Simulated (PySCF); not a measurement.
The numbers below are computed, except where a source is named.
# CH10GeNOSi2

The system: CH10GeNOSi2, a small molecule (built as: C site whose three back bonds go to OSiH3, NHSiH3, GeH3); neutral, doublet. The structure, one conformer, was relaxed in the gas phase by PBE0-D3(BJ)/def2-SVP. No frequency run checks that it is a minimum.

SMILES: [SiH3]N[C]([GeH3])O[SiH3]

Coordinates in Å:
```
C1     -0.188    0.497   -0.047
O2      0.644   -0.578   -0.224
Si3     2.315   -0.581   -0.034
N4     -1.410    0.075    0.450
Si5    -1.742   -1.591    0.892
Ge6    -0.024    2.087   -1.144
H7      2.691    0.164    1.203
H8      2.972    0.051   -1.216
H9      2.697   -2.015    0.055
H10    -2.080    0.804    0.661
H11    -1.682   -2.520   -0.275
H12    -0.833   -2.107    1.960
H13    -3.138   -1.548    1.420
H14    -0.944    3.154   -0.522
H15    -0.420    1.905   -2.633
H16     1.441    2.558   -1.091
```

EPR values by unrestricted B3LYP, IGLO-III on C N O Si, def2-TZVP-core on Ge, pcH-1 on H (-core: s and p functions uncontracted, three tight s functions added).

(1) Predict g and the largest hyperfine couplings. Where does the spin sit?

(2) How do the isotropic couplings move with BHandHLYP?

## Answers

(1) g = 2.0010, 2.0028, 2.0030. The spin sits on C1 (76 %, bonded to 1 Ge + 1 N + 1 O) by Mulliken populations.
```tsv
atom	isotope	isotropic (MHz)	dipolar, principal values (MHz)
C1	13C	134.6	-63.6, -62.3, 125.9
H15	1H	98.7	-2.2, -2.1, 4.2
O2	17O	-5.6	-28.6, 13.9, 14.7
Si3	29Si	-25.8	-3.8, 1.7, 2.2
H11	1H	20.3	-1.8, -1.5, 3.3
H12	1H	17.4	-1.8, -1.6, 3.5
```

(2) C1 134.6 to 168.9 MHz, H15 98.7 to 95.4 MHz, O2 -5.6 to -9.1 MHz, Si3 -25.8 to -21.8 MHz.

Hyperfine couplings lack scalar relativity, which matters from Cu on.

Timing: of two timed runs behind this (inputs of 16 atoms), the shorter took 4.9 min of wall time and the longer 5.2 min, on one thread of Arm Neoverse V1. The hosts were shared with other jobs.
